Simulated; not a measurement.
Task: Pu+, 93 electrons, occupied as [Rn] 5f5 6d1 7s1 (not the ground configuration). All-electron calculation, Dirac Kohn-Sham, PBE, spin-unpolarised, spherical densities, finite nucleus; open shells are shared between the two j in proportion to 2j + 1; Fermi nuclear charge, rms radius 5.8948 fm. Program: a radial shooting solver on a logarithmic mesh with Libxc functionals.

Spin-orbit splittings of the eigenvalues, e(l+1/2) - e(l-1/2), with zeta = 2 splitting/(2l+1) and mean radii in bohr:

| shell | occ. | splitting (eV) | zeta (eV) | <r> j=l-1/2 | <r> j=l+1/2 |
|---|---|---|---|---|---|
| 2p | 6 | 4261 | 2841 | 0.04413 | 0.05463 |
| 3p | 6 | 987.2 | 658.2 | 0.1336 | 0.1525 |
| 3d | 10 | 198.0 | 79.18 | 0.1313 | 0.1369 |
| 4p | 6 | 260.2 | 173.5 | 0.3070 | 0.3439 |
| 4d | 10 | 47.54 | 19.02 | 0.3398 | 0.3507 |
| 4f | 14 | 12.62 | 3.606 | 0.3379 | 0.3433 |
| 5p | 6 | 63.23 | 42.15 | 0.6638 | 0.7429 |
| 5d | 10 | 9.440 | 3.776 | 0.8263 | 0.8540 |
| 5f | 5 | ? | ? | 1.314 | 1.356 |
| 6p | 6 | 10.33 | 6.884 | 1.570 | 1.813 |
| 6d | 1 | 0.6468 | 0.2587 | 2.796 | 2.950 |

Estimate the 5f splitting.

Result: 1.107 eV (zeta = 0.3164 eV).

Run time: the calculation behind this took 0.22 s of wall time on one thread (processor not recorded).
